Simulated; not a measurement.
Results of a calculation; reference values are marked as such.
Question: Fm24+, configuration [Xe] 4f14 5d8 (the NIST ground configuration). Level of theory: Dirac Kohn-Sham, PBE, spin-unpolarised, spherical densities, point nucleus; open shells are shared between the two j in proportion to 2j + 1 (a radial shooting solver on a logarithmic mesh with Libxc functionals).

Spin-orbit splittings of the eigenvalues, e(l+1/2) - e(l-1/2), with zeta = 2 splitting/(2l+1) and mean radii in bohr:

| shell | occ. | splitting (eV) | zeta (eV) | <r> j=l-1/2 | <r> j=l+1/2 |
|---|---|---|---|---|---|
| 2p | 6 | 5856 | 3904 | 0.03949 | 0.05089 |
| 3p | 6 | ? | ? | 0.1208 | 0.1411 |
| 3d | 10 | 264.6 | 105.9 | 0.1211 | 0.1269 |
| 4p | 6 | 377.6 | 251.8 | 0.2751 | 0.3134 |
| 4d | 10 | 67.24 | 26.89 | 0.3066 | 0.3174 |
| 4f | 14 | 18.88 | 5.395 | 0.2987 | 0.3039 |
| 5p | 6 | 107.9 | 71.91 | 0.5638 | 0.6296 |
| 5d | 8 | 18.10 | 7.240 | 0.6619 | 0.6798 |

Estimate the 3p splitting.

Answer: 1380 eV (zeta = 920.1 eV).

Timing: the run behind this took 0.18 s of wall time on one thread (processor not recorded).
